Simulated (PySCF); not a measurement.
**Worked example: oscillator strength and radiative lifetime**

B(F)3(OH2) (BF₃H₂O), SMILES FB(F)F.O (of its parts, which are bonded in the computed structure), neutral, multiplicity 1.

Geometry: B3LYP-D3(BJ)/def2-SVP.

TDDFT-CAM-B3LYP/def2-SVPD in PySCF puts the first singlet state with f over 0.02 at 9.06 eV (vertical), with the transition dipole (0.408, -0.281, 0.000) in atomic units.

Find the oscillator strength, the wavelength and the radiative lifetime that this transition would have in vacuum if emission retraced absorption.


|μ|² = 0.2454 au, so |μ| = 1.26 D. ΔE = 9.06/27.211 = 0.3329 hartree. f = (2/3) ΔE |μ|² = 0.054 (the program prints 0.055).
λ = 1239.84/9.06 = 137 nm; ν = 73074 cm⁻¹.
Einstein's coefficient A = 0.6670 ν² f s⁻¹ (ν in cm⁻¹) = 1.9e8 s⁻¹, so τ = 1/A = 5.2 ns. This state is S1. The figure is the radiative limit of this one transition; relaxation, internal conversion, crossing to triplets and a medium change what is measured.
